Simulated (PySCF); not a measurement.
Intended: C2H2F3 (SMILES [CH2]C(F)(F)F), doublet, at a GFN2-xTB geometry, WB97X/6-31G (PySCF).

Here is a job for PySCF.
```python
from pyscf import gto, scf, dft

mol = gto.M(
    atom='''
C     1.46465466   -0.32471307   -0.02849968
C     0.03198968    0.00244165   -0.00451308
F    -0.66760665   -0.65732166   -0.95353174
F    -0.20957456    1.30575780   -0.18603068
F    -0.55851425   -0.33483496    1.16800633
H     1.75623835   -1.35427364    0.02345331
H     2.18515495    0.46549166   -0.08137211
''',
    basis='6-31g',
    spin=1,
    verbose=4,
)

mf = dft.UKS(mol)
mf.xc = 'wb97x'
mf.omega = 0.5669
mf.kernel()
```

What the program printed (banner, timings and long lists left out):

```
PySCF version 2.14.0

[INPUT] verbose = 4
[INPUT] num. atoms = 7
[INPUT] num. electrons = 41
[INPUT] charge = 0
[INPUT] spin (= nelec alpha-beta = 2S) = 1
[INPUT] symmetry False subgroup None
[INPUT] Mole.unit = angstrom
[INPUT] Symbol           X                Y                Z      unit          X                Y                Z       unit  Magmom
[INPUT]  1 C      1.464654660000  -0.324713070000  -0.028499680000 AA    2.767796174468  -0.613618771367  -0.053856589838 Bohr   0.0
[INPUT]  2 C      0.031989680000   0.002441650000  -0.004513080000 AA    0.060451734012   0.004614049792  -0.008528485178 Bohr   0.0
[INPUT]  3 F     -0.667606650000  -0.657321660000  -0.953531740000 AA   -1.261593727438  -1.242157913144  -1.801913839680 Bohr   0.0
[INPUT]  4 F     -0.209574560000   1.305757800000  -0.186030680000 AA   -0.396038521076   2.467524627015  -0.351547035967 Bohr   0.0
[INPUT]  5 F     -0.558514250000  -0.334834960000   1.168006330000 AA   -1.055438969167  -0.632746371330   2.207212075458 Bohr   0.0
[INPUT]  6 H      1.756238350000  -1.354273640000   0.023453310000 AA    3.318809490958  -2.559206277318   0.044320332615 Bohr   0.0
[INPUT]  7 H      2.185154950000   0.465491660000  -0.081372110000 AA    4.129344395238   0.879651750669  -0.153771002078 Bohr   0.0

nuclear repulsion = 191.694582868543
number of shells = 29
number of NR pGTOs = 118
number of NR cGTOs = 49
basis = 6-31g
ecp = {}

******** <class 'pyscf.dft.uks.UKS'> ********
method = UKS
initial guess = minao
damping factor = 0
level_shift factor = 0
DIIS = <class 'pyscf.scf.diis.CDIIS'>
diis_start_cycle = 1
diis_space = 8
diis_damp = 0
SCF conv_tol = 1e-09
SCF conv_tol_grad = None
SCF max_cycles = 50
direct_scf = True
direct_scf_tol = 1e-13
number electrons alpha = 21  beta = 20
XC library pyscf.dft.libxc version 7.1.2
    S. Lehtola, C. Steigemann, M. J. T. Oliveira, and M. A. L. Marques,  SoftwareX 7, 1–5 (2018)
XC functionals = wb97x
    J.-D. Chai and M. Head-Gordon,  J. Chem. Phys. 128, 084106 (2008)
radial grids:
    Treutler-Ahlrichs [JCP 102, 346 (1995); DOI:10.1063/1.469408] (M4) radial grids

becke partition: Becke, JCP 88, 2547 (1988); DOI:10.1063/1.454033
pruning grids: <function nwchem_prune>
grids dens level: 3
symmetrized grids: False
atomic radii adjust function: <function treutler_atomic_radii_adjust>
small_rho_cutoff = 0
Set gradient conv threshold to 3.16228e-05
tot grids = 90640
init E= -377.455835857768

cycle= 1 E= -376.522378490257  delta_E= 0.933  |g|= 0.643  |ddm|= 1.71
cycle= 2 E= -376.614345726105  delta_E= -0.092  |g|= 0.558  |ddm|= 0.889
cycle= 3 E= -376.716241490894  delta_E= -0.102  |g|= 0.0338  |ddm|= 0.362
cycle= 4 E= -376.717135619519  delta_E= -0.000894  |g|= 0.0118  |ddm|= 0.0477
cycle= 5 E= -376.717286720033  delta_E= -0.000151  |g|= 0.00384  |ddm|= 0.0214
cycle= 6 E= -376.717303323688  delta_E= -1.66e-05  |g|= 0.00224  |ddm|= 0.00726
cycle= 7 E= -376.717306787046  delta_E= -3.46e-06  |g|= 0.000658  |ddm|= 0.00298
cycle= 8 E= -376.717307310372  delta_E= -5.23e-07  |g|= 0.000182  |ddm|= 0.00144
cycle= 9 E= -376.717307347503  delta_E= -3.71e-08  |g|= 5.22e-05  |ddm|= 0.000356
cycle= 10 E= -376.717307351368  delta_E= -3.87e-09  |g|= 1.48e-05  |ddm|= 0.000131
cycle= 11 E= -376.717307351664  delta_E= -2.96e-10  |g|= 7.54e-06  |ddm|= 3.38e-05
Extra cycle  E= -376.717307351695  delta_E= -3.13e-11  |g|= 5.84e-06  |ddm|= 9.49e-06
converged SCF energy = -376.717307351695  <S^2> = 0.754464  2S+1 = 2.004459
```

Question: Why isn't this the intended calculation, and what should change?

Answer: Omega was given in inverse ångström, but PySCF reads inverse bohr. The run ends without an error, but with the wrong result: -376.71731 Eh against -376.70161 Eh for the correct input (-9.85 kcal/mol). Mend: drop the line or give bohr^-1.
```diff
 mf.xc = 'wb97x'
-mf.omega = 0.5669
 mf.kernel()
```
